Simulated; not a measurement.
# Nudged elastic band run: CH₇BSeSi

Input file:

```yaml
crystal:
  periodic: [false, false, false]
  atoms:
    - { symbol: B, position_ang: [-1.22156, 1.591504, -0.248854] }
    - { symbol: Si, position_ang: [0.183563, 0.166065, -0.462333] }
    - { symbol: C, position_ang: [0.853919, -0.569632, 1.133334] }
    - { symbol: Se, position_ang: [-0.886706, -1.449177, -1.710607] }
    - { symbol: H, position_ang: [-1.904939, 1.917502, -1.190902] }
    - { symbol: H, position_ang: [-1.414831, 2.156752, 0.802598] }
    - { symbol: H, position_ang: [1.330573, 0.74585, -1.241127] }
    - { symbol: H, position_ang: [1.335137, 0.218472, 1.734812] }
    - { symbol: H, position_ang: [0.042997, -1.016213, 1.727993] }
    - { symbol: H, position_ang: [1.60459, -1.348261, 0.929044] }
    - { symbol: H, position_ang: [0.142657, -2.469863, -1.453359] }
basis:
  gaussian: { orbitals: def2-SVP }
hamiltonian:
  xc: pbe0
  dispersion: d4
neb:
  order_check: false
  images: 7
  f_tol: 0.05
  max_iterations: 60
  final_atoms:
    - { symbol: B, position_ang: [-0.87800276, 1.6278791, -0.17808094] }
    - { symbol: Si, position_ang: [0.62905819, 0.43205804, -0.07257118] }
    - { symbol: C, position_ang: [0.85123836, -0.59725762, 1.52255487] }
    - { symbol: Se, position_ang: [-0.41489744, -1.3163026, -1.46169391] }
    - { symbol: H, position_ang: [-1.50674533, 1.77433954, -1.20948805] }
    - { symbol: H, position_ang: [-0.99834454, 2.4898591, 0.66778082] }
    - { symbol: H, position_ang: [-0.97248825, -0.38610227, -2.45625496] }
    - { symbol: H, position_ang: [0.94193906, 0.13838899, 2.34036699] }
    - { symbol: H, position_ang: [0.00373681, -1.25552816, 1.76732622] }
    - { symbol: H, position_ang: [1.77821032, -1.18970068, 1.51367727] }
    - { symbol: H, position_ang: [0.63169559, -1.77463444, -2.41301813] }
  initial_path:
    images:
      - { positions_ang: [[-1.22156, 1.591504, -0.248854], [0.183563, 0.166065, -0.462333], [0.853919, -0.569632, 1.133334], [-0.886706, -1.449177, -1.710607], [-1.904939, 1.917502, -1.190902], [-1.414831, 2.156752, 0.802598], [1.330573, 0.74585, -1.241127], [1.335137, 0.218472, 1.734812], [0.042997, -1.016213, 1.727993], [1.60459, -1.348261, 0.929044], [0.142657, -2.469863, -1.453359]] }
      - { positions_ang: [[-1.14779718, 1.58890762, -0.21706299], [0.21438833, 0.17252744, -0.44372271], [0.82282881, -0.56120973, 1.16304089], [-0.79825086, -1.43986147, -1.70786113], [-1.7741571, 1.99108277, -1.16565595], [-1.39703646, 2.09773456, 0.83925333], [0.98880993, 0.62582168, -1.4717192], [1.31283346, 0.22971699, 1.77949855], [-0.00611242, -0.99411178, 1.74589904], [1.57662742, -1.35076066, 0.98356532], [0.27326605, -2.4168484, -1.48463616]] }
      - { positions_ang: [[-1.07403436, 1.58631124, -0.18527198], [0.24521367, 0.17898988, -0.42511241], [0.79173863, -0.55278747, 1.19274779], [-0.70979571, -1.43054595, -1.70511526], [-1.6433752, 2.06466354, -1.1404099], [-1.37924192, 2.03871711, 0.87590867], [0.64704686, 0.50579336, -1.70231141], [1.29052992, 0.24096197, 1.8241851], [-0.05522184, -0.97201056, 1.76380509], [1.54866484, -1.35326033, 1.03808664], [0.40387511, -2.3638338, -1.51591331]] }
      - { positions_ang: [[-1.00027154, 1.58371486, -0.15348097], [0.276039, 0.18545232, -0.40650212], [0.76064844, -0.5443652, 1.22245468], [-0.62134057, -1.42123042, -1.70236939], [-1.5125933, 2.1382443, -1.11516386], [-1.36144737, 1.97969967, 0.912564], [0.30528379, 0.38576504, -1.93290361], [1.26822638, 0.25220696, 1.86887165], [-0.10433125, -0.94990933, 1.78171113], [1.52070226, -1.35575999, 1.09260796], [0.53448416, -2.3108192, -1.54719047]] }
      - { positions_ang: [[-0.92650872, 1.58111848, -0.12168997], [0.30686433, 0.19191476, -0.38789183], [0.72955825, -0.53594294, 1.25216157], [-0.53288543, -1.4119149, -1.69962352], [-1.38181139, 2.21182507, -1.08991781], [-1.34365283, 1.92068222, 0.94921934], [-0.03647928, 0.26573672, -2.16349581], [1.24592284, 0.26345195, 1.9135582], [-0.15344067, -0.92780811, 1.79961718], [1.49273968, -1.35825966, 1.14712928], [0.66509322, -2.2578046, -1.57846762]] }
      - { positions_ang: [[-0.91438223, 1.59280864, -0.13578771], [0.3874128, 0.25195058, -0.30906167], [0.75997828, -0.55127161, 1.3197599], [-0.50338843, -1.38801182, -1.64014111], [-1.41304488, 2.10245369, -1.11981037], [-1.25732576, 2.06297644, 0.87885971], [-0.27048152, 0.10277697, -2.2366856], [1.16992689, 0.23218621, 2.02026039], [-0.1141463, -1.00973812, 1.79154444], [1.56410734, -1.31611991, 1.23876627], [0.65674381, -2.13701206, -1.78710525]] }
      - { positions_ang: [[-0.90225574, 1.60449879, -0.14988546], [0.46796126, 0.3119864, -0.2302315], [0.7903983, -0.56660028, 1.38735822], [-0.47389144, -1.36410875, -1.58065871], [-1.44427836, 1.9930823, -1.14970293], [-1.17099869, 2.20527066, 0.80850008], [-0.50448377, -0.06018277, -2.30987539], [1.09393095, 0.20092047, 2.12696259], [-0.07485193, -1.09166814, 1.7834717], [1.635475, -1.27398017, 1.33040327], [0.6483944, -2.01621952, -1.99574288]] }
      - { positions_ang: [[-0.89012925, 1.61618895, -0.1639832], [0.54850973, 0.37202222, -0.15140134], [0.82081833, -0.58192895, 1.45495654], [-0.44439444, -1.34020567, -1.52117631], [-1.47551185, 1.88371092, -1.17959549], [-1.08467162, 2.34756488, 0.73814045], [-0.73848601, -0.22314252, -2.38306517], [1.01793501, 0.16965473, 2.23366479], [-0.03555756, -1.17359815, 1.77539896], [1.70684266, -1.23184042, 1.42204027], [0.640045, -1.89542698, -2.2043805]] }
      - { positions_ang: [[-0.87800276, 1.6278791, -0.17808094], [0.62905819, 0.43205804, -0.07257118], [0.85123836, -0.59725762, 1.52255487], [-0.41489744, -1.3163026, -1.46169391], [-1.50674533, 1.77433954, -1.20948805], [-0.99834454, 2.4898591, 0.66778082], [-0.97248825, -0.38610227, -2.45625496], [0.94193906, 0.13838899, 2.34036699], [0.00373681, -1.25552816, 1.76732622], [1.77821032, -1.18970068, 1.51367727], [0.63169559, -1.77463444, -2.41301813]] }
```

Launched with:

```bash
$ dft run input.yaml --threads 2 --pin off --max-ram 3072MiB --backend cpu --events-out ev --progress --plain --runs-dir out
```

Output, in part (warnings, iteration lines, the closing report on the highest movable image, with atoms numbered from 0):

```
NEB end point (image 0): max|allowed force component| = 9.384e-3 eV/Å (the criterion of neb.relax_end_points is 1.000e-2)
NEB end point (image 8): max|allowed force component| = 1.597e-2 eV/Å (the criterion of neb.relax_end_points is 1.000e-2)
NEB iter   1: max|band force component| = 3.816e0 eV/Å  barrier→ = 3.9640 eV  barrier← = 1.9303 eV  Δτ_max = 0.2000 Å  (241 SCF iters)
NEB iter   2: max|band force component| = 1.312e0 eV/Å  barrier→ = 2.9222 eV  barrier← = 0.8885 eV  Δτ_max = 0.2000 Å  (200 SCF iters)
NEB iter   3: max|band force component| = 1.009e0 eV/Å  barrier→ = 2.4294 eV  barrier← = 0.3957 eV  Δτ_max = 0.2000 Å  (203 SCF iters)
NEB iter   4: max|band force component| = 5.736e-1 eV/Å  barrier→ = 2.3685 eV  barrier← = 0.3348 eV  Δτ_max = 0.2000 Å  (202 SCF iters)
NEB iter   5: max|band force component| = 3.123e-1 eV/Å  barrier→ = 2.3423 eV  barrier← = 0.3086 eV  CI = image 5  Δτ_max = 0.1644 Å  (201 SCF iters)
NEB iter   6: max|band force component| = 4.284e-1 eV/Å  barrier→ = 2.3402 eV  barrier← = 0.3065 eV  CI = image 5  Δτ_max = 0.0808 Å  (200 SCF iters)
NEB iter   7: max|band force component| = 1.625e-1 eV/Å  barrier→ = 2.3446 eV  barrier← = 0.3109 eV  CI = image 5  Δτ_max = 0.0456 Å  (198 SCF iters)
NEB iter   8: max|band force component| = 6.857e-2 eV/Å  barrier→ = 2.3416 eV  barrier← = 0.3079 eV  CI = image 5  Δτ_max = 0.1622 Å  (189 SCF iters)
NEB iter   9: max|band force component| = 1.922e-1 eV/Å  barrier→ = 2.3402 eV  barrier← = 0.3064 eV  CI = image 5  Δτ_max = 0.0504 Å  (198 SCF iters)
NEB iter  10: max|band force component| = 2.199e-1 eV/Å  barrier→ = 2.3403 eV  barrier← = 0.3066 eV  CI = image 5  Δτ_max = 0.0251 Å  (189 SCF iters)
NEB iter  11: max|band force component| = 5.252e-2 eV/Å  barrier→ = 2.3392 eV  barrier← = 0.3055 eV  CI = image 5  Δτ_max = 0.0504 Å  (184 SCF iters)
NEB iter  12: max|band force component| = 6.944e-2 eV/Å  barrier→ = 2.3390 eV  barrier← = 0.3053 eV  CI = image 5  Δτ_max = 0.0251 Å  (176 SCF iters)
NEB iter  13: max|band force component| = 1.575e-2 eV/Å  barrier→ = 2.3389 eV  barrier← = 0.3052 eV  CI = image 5  Δτ_max = 0.0000 Å  (353 SCF iters)
Total energy: -75027.18680095 eV, -2757.1982596812 hartree
Atom 0 at    -1.040101     1.658279    -0.183550 Å, force     0.003773    -0.006040    -0.005300 eV/Å
Atom 1 at     0.404046     0.404076    -0.090102 Å, force    -0.006390     0.002472     0.010595 eV/Å
Atom 2 at     0.847965    -0.635115     1.429843 Å, force    -0.001853     0.001766     0.000929 eV/Å
Atom 3 at    -0.719655    -1.249270    -1.652387 Å, force     0.009120    -0.001293     0.003398 eV/Å
Atom 4 at    -1.681913     1.780585    -1.206048 Å, force     0.002715     0.002387     0.000010 eV/Å
Atom 5 at    -1.112649     2.545086     0.639944 Å, force     0.001906    -0.000548     0.000073 eV/Å
Atom 6 at     0.101129    -0.035674    -2.103485 Å, force    -0.009153     0.001530    -0.010070 eV/Å
Atom 7 at     1.070254     0.075568     2.244171 Å, force     0.000931    -0.001040    -0.000207 eV/Å
Atom 8 at     0.015160    -1.278922     1.750057 Å, force    -0.000180    -0.001305     0.001001 eV/Å
Atom 9 at     1.744450    -1.250747     1.268686 Å, force     0.001069     0.000169    -0.000082 eV/Å
Atom 10 at     0.436715    -2.070866    -2.076531 Å, force    -0.001939     0.001902    -0.000346 eV/Å
Dipole moment:     0.156093    -0.680213    -0.121482 e Å
```

It converged. Neighbouring images differ by up to 1.2 eV, so the band resolves the path poorly. A vibrational analysis at the climbing image gives one clearly imaginary mode, 606i cm⁻¹: a first-order saddle point. The orbitals stay closed-shell, which can raise the energy where a bond breaks towards radicals; this wasn't checked here.

Final band (atoms are numbered from 1 in the order of the input):

```csv
image,path coordinate (Å),energy (eV),Si2–H7 (Å),Se4–H7 (Å)
0,0.00,0.00,1.50,3.16
1,0.58,0.01,1.50,3.13
2,1.16,0.06,1.50,3.02
3,1.74,0.52,1.50,2.60
4,2.32,1.74,1.62,2.03
5,2.90,2.34,2.08,1.53
6,3.45,2.17,2.61,1.47
7,3.99,2.06,2.92,1.47
8,4.54,2.03,2.99,1.47
```

The run took 110 s on 2 threads of AMD EPYC 9R45 96-Core Processor (Zen 5) (shared host), peak memory 0.29 GiB.
